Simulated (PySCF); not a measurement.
A series of related molecules.

All values: PBE0/pcSseg-1 (PySCF) at GFN2-xTB geometries, gas phase, one conformer each.

Question: Rank by HOMO energy, lowest first.
A. `N#C[C@@H]1CC[SiH2]C/C1=C/F`
B. `N#C[C@@H]1CC[SiH2]/C1=C\[SiH2]F`
C. `N#C[C@@H]1CCN[SiH2]/C1=C/F`
D. `N#C[C@@H]1[SiH2]CC[SiH2]/C1=C/F`
E. `N#C[C@@H]1CC[SiH2][C@H]1CF`
F. `N#C[C@@H]1CC[SiH2]/C(=C/F)[SiH2]1`

Answer: E (-8.61 eV), B (-8.19 eV), F (-7.89 eV), D (-7.57 eV), A (-7.23 eV), C (-7.09 eV).

Question: Rank by LUMO energy, lowest first.
A. `N#C[C@@H]1CC[SiH2][C@H]1CF`
B. `N#C[C@H]1CC[SiH2]/C1=C/F`
C. `N#C[C@H]1/C(=C\F)C[SiH2]CC1`
D. `N#C[C@H]1CC[SiH2]/C1=C/Cl`
E. `N#C[C@H]1[SiH2]C[SiH2]/C1=C\F`
F. `N#C[C@@H]1CCN[SiH2]/C1=C/F`

Answer: D (-1.12 eV), E (-0.93 eV), B (-0.75 eV), F (-0.48 eV), C (-0.25 eV), A (0.21 eV).

Question: Rank by the lowest IAO charge on any atom, highest value first.
A. `C[C@@H]1C[C@H](C#N)/C(=C/F)[SiH2]1`
B. `N#C[C@H]1CC[SiH2]/C1=C/Cl`
C. `N#C[Si@@H]1CC[SiH2]/C1=C\F`
D. `N#C[C@@H]1CCN[SiH2]/C1=C/F`
E. `N#C[C@H]1[SiH2]C[SiH2]/C1=C\F`

Answer: A (-0.411 e), B (-0.543 e), C (-0.615 e), D (-0.687 e), E (-0.834 e).

All values together:

```tsv
SMILES	change	formula	μ (D)	HOMO (eV)	LUMO (eV)	lowest IAO charge (e)	highest IAO charge (e)	lowest Hirshfeld charge (e)	highest Hirshfeld charge (e)
N#C[C@H]1CC[SiH2]/C1=C/F	parent	C6H8FNSi	4.34	-7.90	-0.75	-0.542 (C)	+0.748 (Si)	-0.231 (N)	+0.346 (Si)
N#C[Si@@H]1CC[SiH2]/C1=C\F	C replaced by Si	C5H8FNSi2	3.62	-8.12	-1.23	-0.615 (C)	+0.899 (Si)	-0.217 (C)	+0.399 (Si)
N#C[C@@H]1CCN[SiH2]/C1=C/F	NH inserted into a C-Si bond	C6H9FN2Si	3.87	-7.09	-0.48	-0.687 (N)	+0.898 (Si)	-0.245 (N)	+0.363 (Si)
N#CC1=CC[SiH2]/C1=C\F	C-C bond made double	C6H6FNSi	4.12	-7.11	-1.65	-0.551 (C)	+0.765 (Si)	-0.217 (N)	+0.358 (Si)
C[C@@H]1C[C@H](C#N)/C(=C/F)[SiH2]1	H on C replaced by CH3	C7H10FNSi	3.87	-7.79	-0.69	-0.411 (C)	+0.738 (Si)	-0.229 (N)	+0.339 (Si)
N#C[C@@H]1CC[SiH2]/C(=C/F)[SiH2]1	SiH2 inserted into a C-C bond	C6H10FNSi2	3.93	-7.89	-0.84	-0.612 (C)	+0.778 (Si)	-0.236 (N)	+0.344 (Si)
N#C[C@@H]1[SiH2]CC[SiH2]/C1=C/F	SiH2 inserted into a C-C bond	C6H10FNSi2	4.13	-7.57	-0.58	-0.532 (C)	+0.779 (Si)	-0.230 (N)	+0.359 (Si)
N#C[C@@H]1CC[SiH2]/C1=C\[SiH2]F	SiH2 inserted into a C-F bond	C6H10FNSi2	3.41	-8.19	-1.46	-0.548 (C)	+1.094 (Si)	-0.231 (N)	+0.435 (Si)
N#C[C@H]1[SiH2]C[SiH2]/C1=C\F	C replaced by Si	C5H8FNSi2	3.71	-7.82	-0.93	-0.834 (C)	+0.789 (Si)	-0.246 (C)	+0.364 (Si)
N#C[C@@H]1CC[SiH2]C/C1=C/F	CH2 inserted into a Si-C bond	C7H10FNSi	3.47	-7.23	-0.25	-0.546 (C)	+0.760 (Si)	-0.225 (N)	+0.347 (Si)
N#C[C@@H]1CC[SiH2][C@H]1CF	H2 added to a C-C multiple bond	C6H10FNSi	3.62	-8.61	0.21	-0.543 (C)	+0.735 (Si)	-0.235 (N)	+0.346 (Si)
N#C[C@H]1CC[SiH2]/C1=C/Cl	F replaced by Cl	C6H8ClNSi	4.35	-7.78	-1.12	-0.543 (C)	+0.747 (Si)	-0.229 (N)	+0.349 (Si)
```

Conformers: `[N:1]#[C:2][C@H:3]1[CH2:4][CH2:5][SiH2:6]/[C:7]1=[CH:8]/[F:9]` with C2–C3–C4–C5 73°, C3–C4–C5–Si6 40°, C4–C5–Si6–C7 -21°, C5–Si6–C7–C8 177°; `[N:1]#[C:2][Si@@H:3]1[CH2:4][CH2:5][SiH2:6]/[C:7]1=[CH:8]\[F:9]` with C2–Si3–C4–C5 -149°, Si3–C4–C5–Si6 43°, C4–C5–Si6–C7 -31°, C5–Si6–C7–C8 -173°; `[N:1]#[C:2][C@@H:3]1[CH2:4][CH2:5][NH:6][SiH2:7]/[C:8]1=[CH:9]/[F:10]` with C2–C3–C4–C5 -55°, C3–C4–C5–N6 -64°, C4–C5–N6–Si7 52°, C5–N6–Si7–C8 -35°; `[CH3:1][C@@H:2]1[CH2:3][C@H:4]([C:5]#[N:6])/[C:7](=[CH:8]/[F:9])[SiH2:10]1` with C1–C2–C3–C4 -167°, C2–C3–C4–C5 169°, C3–C4–C7–C8 152°, C4–C7–Si10–C2 2°; `[N:1]#[C:2][C@@H:3]1[CH2:4][CH2:5][SiH2:6]/[C:7](=[CH:8]/[F:9])[SiH2:10]1` with C2–C3–C4–C5 -53°, C3–C4–C5–Si6 -69°, C4–C5–Si6–C7 49°, C5–Si6–C7–C8 144°; `[N:1]#[C:2][C@@H:3]1[SiH2:4][CH2:5][CH2:6][SiH2:7]/[C:8]1=[CH:9]/[F:10]` with C2–C3–Si4–C5 -64°, C3–Si4–C5–C6 -58°, Si4–C5–C6–Si7 59°, C5–C6–Si7–C8 -52°; `[N:1]#[C:2][C@@H:3]1[CH2:4][CH2:5][SiH2:6]/[C:7]1=[CH:8]\[SiH2:9][F:10]` with C7–C8–Si9–F10 5°, C2–C3–C4–C5 -73°, C3–C4–C5–Si6 -41°, C4–C5–Si6–C7 23°, C5–Si6–C7–C8 179°; `[N:1]#[C:2][C@H:3]1[SiH2:4][CH2:5][SiH2:6]/[C:7]1=[CH:8]\[F:9]` with C2–C3–Si4–C5 82°, C3–Si4–C5–Si6 24°, Si4–C5–Si6–C7 -8°, C5–Si6–C7–C8 161°; `[N:1]#[C:2][C@@H:3]1[CH2:4][CH2:5][SiH2:6][CH2:7]/[C:8]1=[CH:9]/[F:10]` with C2–C3–C4–C5 -57°, C3–C4–C5–Si6 -57°, C4–C5–Si6–C7 45°, C5–Si6–C7–C8 -45°; `[N:1]#[C:2][C@@H:3]1[CH2:4][CH2:5][SiH2:6][C@H:7]1[CH2:8][F:9]` with Si6–C7–C8–F9 51°, C2–C3–C4–C5 -173°, C3–C4–C5–Si6 38°, C4–C5–Si6–C7 -14°, C5–Si6–C7–C8 -135°; `[N:1]#[C:2][C@H:3]1[CH2:4][CH2:5][SiH2:6]/[C:7]1=[CH:8]/[Cl:9]` with C2–C3–C4–C5 74°, C3–C4–C5–Si6 41°, C4–C5–Si6–C7 -22°, C5–Si6–C7–C8 180°.

Question: Give the shifts from the parent, `N#C[C@H]1CC[SiH2]/C1=C/F`.

Answer: 
```
                            SMILES  change in μ (D)  change in HOMO (eV)  change in LUMO (eV)
        N#C[Si@@H]1CC[SiH2]/C1=C\F            -0.72                -0.22                -0.48
        N#C[C@@H]1CCN[SiH2]/C1=C/F            -0.47                +0.81                +0.27
             N#CC1=CC[SiH2]/C1=C\F            -0.22                +0.79                -0.90
C[C@@H]1C[C@H](C#N)/C(=C/F)[SiH2]1            -0.47                +0.11                +0.06
 N#C[C@@H]1CC[SiH2]/C(=C/F)[SiH2]1            -0.41                +0.01                -0.09
   N#C[C@@H]1[SiH2]CC[SiH2]/C1=C/F            -0.21                +0.33                +0.17
   N#C[C@@H]1CC[SiH2]/C1=C\[SiH2]F            -0.93                -0.29                -0.71
     N#C[C@H]1[SiH2]C[SiH2]/C1=C\F            -0.63                +0.08                -0.18
        N#C[C@@H]1CC[SiH2]C/C1=C/F            -0.87                +0.67                +0.50
        N#C[C@@H]1CC[SiH2][C@H]1CF            -0.72                -0.71                +0.96
         N#C[C@H]1CC[SiH2]/C1=C/Cl            +0.01                +0.12                -0.37
```

Time and hardware: 12 timed runs behind this (PBE0/pcSseg-1 NMR shielding; inputs of 15 to 20 atoms) took 39 s to 2.1 min of wall time each (median 77 s), on one thread of various Arm Neoverse processors. The hosts were shared, so the times are rough.
